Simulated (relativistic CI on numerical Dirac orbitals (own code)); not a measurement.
## Es2+: 6p photoemission

Computed with this model: Dirac-Coulomb-Breit CI, separate exchange-only KLI orbitals for each configuration, a model potential for QED, valence Slater integrals scaled by 0.8, multiplet model of photoemission in the sudden approximation; configurations [Rn] 5f11 → [Xe] 4f14 5d10 5f11 6s2 6p5; 300 K; Lorentzian 0.56 eV and Gaussian 0.5 eV FWHM. Energies are those of the free ion, without screening or charge transfer. The energies are binding energies and can lie tens of eV above those of solids. S is read from ⟨S²⟩ = S(S + 1).

Computed curve for free ion, scaled to 100 at the maximum (points under 2 are left out and the grid is thinned):

| Energy (eV) | Intensity |
| --- | --- |
| 36.5 | 2.1 |
| 36.7 | 2.3 |
| 37.0 | 2.9 |
| 37.2 | 3.4 |
| 37.4 | 4.0 |
| 37.7 | 5.4 |
| 37.9 | 6.9 |
| 38.1 | 9.0 |
| 38.4 | 15.1 |
| 38.6 | 23.7 |
| 38.9 | 50.9 |
| 39.1 | 76.6 |
| 39.3 | 94.8 |
| 39.6 | 99.6 |
| 39.8 | 95.0 |
| 40.0 | 87.5 |
| 40.3 | 83.6 |
| 40.5 | 79.9 |
| 40.7 | 67.4 |
| 41.0 | 44.5 |
| 41.2 | 34.9 |
| 41.4 | 30.1 |
| 41.7 | 23.7 |
| 41.9 | 18.8 |
| 42.2 | 15.7 |
| 42.4 | 16.3 |
| 42.6 | 17.1 |
| 42.9 | 16.9 |
| 43.1 | 14.9 |
| 43.3 | 11.9 |
| 43.6 | 7.8 |
| 43.8 | 5.9 |
| 44.0 | 4.6 |
| 44.3 | 3.2 |
| 44.5 | 2.5 |
| 44.7 | 2.1 |
| 53.0 | 2.4 |
| 53.2 | 2.9 |
| 53.5 | 4.0 |
| 53.7 | 5.1 |
| 53.9 | 6.9 |
| 54.2 | 12.4 |
| 54.4 | 20.4 |
| 54.6 | 34.6 |
| 54.9 | 59.8 |
| 55.1 | 65.6 |
| 55.3 | 65.3 |
| 55.6 | 70.0 |
| 55.8 | 64.0 |
| 56.0 | 46.2 |
| 56.3 | 21.8 |
| 56.5 | 13.5 |
| 56.8 | 7.5 |
| 57.0 | 5.5 |
| 57.2 | 4.4 |
| 57.5 | 3.5 |
| 57.7 | 3.3 |
| 57.9 | 3.1 |
| 58.2 | 2.5 |
| 58.4 | 2.1 |

The ground state has S = 1.42, and the centroid lies at 45.28 eV.
